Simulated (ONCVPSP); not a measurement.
**LDA (Perdew-Wang 92) ONCV dataset for actinium (Ac), fully relativistic all-electron reference.**

- Element: Ac (Z = 89)
- Generator: ONCVPSP 4.0.1
- Type: optimised norm-conserving Vanderbilt (ONCV)
- Functional: LDA (Perdew-Wang 92)
- Relativity: fully relativistic
- Frozen core: [Xe] 4f14 5d10
- Valence charge: 11
- Reference configuration: 6s2 6p6 6d1 7s1 (charge +1)
- Partial waves: 6s+7s: rc 2.60 bohr, ncon 4, nbas 9, qcut 5.4 1/bohr, 2 projectors; 6p: rc 2.20 bohr, ncon 4, nbas 8, qcut 4 1/bohr, 3 projectors, debl 0.5 Ha; 6d: rc 4.00 bohr, ncon 4, nbas 9, qcut 3.6 1/bohr, 2 projectors, debl 2.6 Ha; f scattering state at 0.34 Ha: rc 4.15 bohr, ncon 4, nbas 9, qcut 2.6 1/bohr, 1 projector
- Local potential: polynomial inside 1.45 bohr (lpopt 3, dvloc0 2 Ha)
- Core correction: Teter function fitted to the true core (icmod 2), fcfact 0.2

Open shells are filled in proportion to 2j + 1.

In the p channel the program set the typed energies aside and used -0.892, 0.250, 0.750 Ha (j = l + 1/2; the other j can differ). In the f channel the program set the typed energies aside and used -0.203 Ha (j = l + 1/2; the other j can differ).

All-electron outer shells of the reference configuration (LDA (PZ), scalar-relativistic, ld1.x):

```csv
shell,level (eV),outermost node (bohr),outermost maximum (bohr)
6s,-46.67,0.83,1.45
6p,-26.05,0.95,1.75
7s,-8.93,1.89,3.57
6d,-7.64,1.17,2.58
```

(1) Estimate the cutoffs (Ha) at which the residual kinetic energy of the hardest occupied pseudo-wave falls to 1 and 0.1 mHa per electron.

(2) What does a ghost test show?

(3) Tests: 6s2 6p6 6d1 7s2; 6s2 6p6 6d1 7s0; 6s2 6p6 6d0 7s0; 6s2 6p6 6d1 7s1 7p1. Which has the largest error in its energy relative to the reference configuration, and how large is it?

Answers

(1) 10 Ha and 39 Ha.

(2) No bound ghost flagged; GHOST(+) flagged for f7/2 at 24.6 eV, f5/2 at 25.1 eV, s at 31.2 eV, p3/2 at 146.3 eV, p1/2 at 260.2 eV.

(3) 6s2 6p6 6d0 7s0, with +3.9 meV (all-electron minus pseudo) on +28.72 eV.

Run time: the ONCVPSP run behind this took 11 s on one thread (processor not recorded).
